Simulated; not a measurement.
Isolated molecules relaxed with PBE0-D4/def2-TZVP; ΔE leaves out vibrations. CBS: MP2 limit from def2 TZ/QZ plus the TZ coupled-cluster correction, frozen cores. Functionals use def2-TZVPP. B3LYP here is the variant with VWN-RPA as its local correlation; programs differ in this. Elements past krypton have def2 core potentials. For Te outer-core shells are correlated without core-valence functions, which leaves a few kJ/mol of doubt a bond. Each species was taken in one conformer, which may not be the lowest.

`C#C[SiH2][Te]C` + `CS[SiH3]` → `C#C[SiH2]S[SiH3]` + `C[Te]C`  (redistribution)

```tsv
level	ΔE (kJ/mol)	difference from CCSD(T)/CBS
PBE-D4	-19.9	7.9
r2SCAN-D4	-24.0	3.8
ωB97X-V	-24.5	3.3
PBE	-18.6	9.2
r2SCAN	-23.7	4.1
PBE0	-19.7	8.1
B3LYP	-21.7	6.1
HF/def2-TZVPP	-23.3	4.5
MP2/def2-TZVPP	-29.2	-1.4
SCS-MP2/def2-TZVPP	-29.2	-1.4
HF/def2-QZVPP	-23.7	4.1
MP2/def2-QZVPP	-28.9	-1.1
SCS-MP2/def2-QZVPP	-28.9	-1.1
HF/CBS(def2)	-23.7	4.1
MP2/CBS(def2)	-28.5	-0.7
CCSD/CBS(def2)	-27.3	0.5
CCSD(T)/CBS	-27.8	0
```

Largest T1 diagnostic among the species: 0.012.

In def2-TZVPP, CCSD(T) changes the Hartree–Fock value by −5.2 kJ/mol (the triples alone add −0.4 kJ/mol) and MP2 changes it by −5.9 kJ/mol.

CCSD(T)/CBS has its own doubt, a few kJ/mol and more with outer-core shells, so smaller differences from it don't rank the levels.

Wall-clock times of runs on species here (9 to 11 atoms): PBE-D4/def2-TZVPP single point (4 runs), 1.1 to 4.5 s each; CCSD(T)/def2-TZVPP single point (4 runs), 16 s to 6.1 min each. They ran on 2 to 4 threads of Arm Neoverse V1 or Arm Neoverse V2 (where recorded). Some hosts were shared with other jobs. The program was a development build.
